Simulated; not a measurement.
Dispersion coefficients C6 (hartree bohr^6) between ground-configuration atoms and ions, from the Casimir-Polder integral (3/pi) of alpha_A(iw) alpha_B(iw). All-electron calculation, scalar-relativistic Kohn-Sham, LDA (Slater exchange, Perdew-Wang correlation), spin-polarised, spherical densities, finite nucleus; open shells are filled with parallel spins first (spin-orbit coupling, left out, can overturn this in heavy ions); Fermi nuclear charge, rms radius of each element as measured or else 0.836 A^(1/3) + 0.57 fm. Program: a radial shooting solver on a logarithmic mesh with Libxc functionals. Response by self-consistent Sternheimer equations with the Hartree and adiabatic LDA kernel, the relativistic mass of each level held fixed and spin-orbit coupling left out. For heavy and open-shell atoms this level of theory can miss by tens of per cent.

| C6 | Rn | No2+ | Kr2+ | Mo2+ | No3+ | B+ | Fe+ | Rn+ | Nb |
|---|---|---|---|---|---|---|---|---|---|
| Rn | 440.4 |  |  |  |  |  |  |  |  |
| No2+ | 151.2 | 61.91 |  |  |  |  |  |  |  |
| Kr2+ | 122.7 | 46.73 | 36.71 |  |  |  |  |  |  |
| Mo2+ | 154.3 | 57.67 | 45.35 | 56.38 |  |  |  |  |  |
| No3+ | 121.0 | 51.52 | 38.29 | 47.07 | 43.21 |  |  |  |  |
| B+ | 111.3 | 35.28 | 29.45 | 37.52 | 27.68 | 29.14 |  |  |  |
| Fe+ | 221.5 | 72.26 | 59.07 | 75.47 | 57.12 | 57.75 | 115.8 |  |  |
| Rn+ | 315.9 | 113.5 | 90.78 | 113.2 | 91.84 | 78.09 | 155.8 | 229.6 |  |
| Nb | 604.8 | 184.3 | 153.6 | 199.4 | 143.0 | 162.9 | 328.7 | 416.4 | 975.2 |

Static polarisabilities (bohr^3): Rn ([Rn]) 35.63, No2+ ([Rn] 5f14) 8.690, Kr2+ ([Ar] 3d10 4s2 4p4) 7.424, Mo2+ ([Kr] 4d4) 10.52, No3+ ([Rn] 5f13) 6.244, B+ ([He] 2s2) 10.77, Fe+ ([Ar] 3d6 4s1) 23.45, Rn+ ([Hg] 6p5) 22.45, Nb ([Kr] 4d4 5s1) 88.10. The combination rule 2 Ca Cb / ((alpha_b/alpha_a) Ca + (alpha_a/alpha_b) Cb) gives 124.2 for Nb-No3+, against 143.0 from the integral.

Cost: 9 timed runs behind this needed 0.29 to 3.9 s of wall time each (median 2.1 s), on one thread (processor not recorded).
